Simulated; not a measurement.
`C[SiH2][NH][AlH2]` + `NC/N=C/S` → `NC[SiH2][NH][AlH2]` + `C/N=C/S`  (formal exchange of groups at the Si–C bond)

Calculated with an electronic-structure code (gas phase, PBE0-D4/def2-TZVP geometries, no zero-point term in ΔE). CCSD(T)/CBS adds triple-zeta CCSD(T) − MP2 to the extrapolated MP2 energy (def2 sets, frozen cores). Double bonds are as drawn, so ΔE can hold a change between cis and trans. One conformer a species, not always the lowest.

| level | ΔE (kJ/mol) |
| --- | --- |
| HF/def2-TZVPP | 41.3 |
| HF/CBS(def2) | 40.9 |

Problem. What does CCSD(T)/CBS give? (Estimate.)

Solution. The program gave: +40.6 kJ/mol. The listed levels differ from it by 0.7, 0.3 kJ/mol.

Largest T1 diagnostic among the species: 0.013.

CCSD(T)/CBS has its own doubt, a few kJ/mol and more with outer-core shells, so smaller differences from it don't rank the levels.

Wall times of runs on species here: PBE0-D4/def2-TZVP vibrational analysis (2 runs), 2.1 to 2.2 min each. They ran on 2 to 4 threads of Arm Neoverse V1 (where recorded). Some shared hosts; development build.
